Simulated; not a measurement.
Question: Name a neutral molecule of B, C, N, Si and H with size of the dipole moment (B3LYP/def2-TZVPP) between 1.60 and 1.90 D and HOMO–LUMO gap (PBE0/def2-TZVPP) between 5.05 and 5.35 eV (PBE0-D4/def2-TZVP geometry).

Answer: `BC1(C)[SiH2]C1=N` (1.74 D, 5.19 eV). Other molecules can fit too; these were computed, each in one conformer that needn't be the lowest.

B3LYP here is the variant with VWN-RPA as its local correlation; programs differ in this.

Wall times of runs on this molecule (14 atoms): PBE0-D4/def2-TZVPP single point, 3.5 s; PBE0-D4/def2-TZVP relaxation, 89 s. They ran on 4 threads of Intel Xeon Platinum 8375C. The hosts were shared, and the program was a development build.
